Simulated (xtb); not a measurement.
Al(Cl)(OMe)(SeH) (CH4AlClOSe), SMILES C[O][Al]([Cl])[SeH]. All values are semi-empirical tight-binding results from xtb (GFN2-xTB unless named), good for trends rather than for accurate numbers. Geometry: GFN2-xTB. The structure was generated by enumeration; whether it is a known compound was not checked. One conformer was computed; it need not be the lowest.

A frequency run showed that this geometry is not a minimum.

For metal compounds this method's bond lengths and energies can be far off.

Computed properties:
orbital gap: 3.50 eV
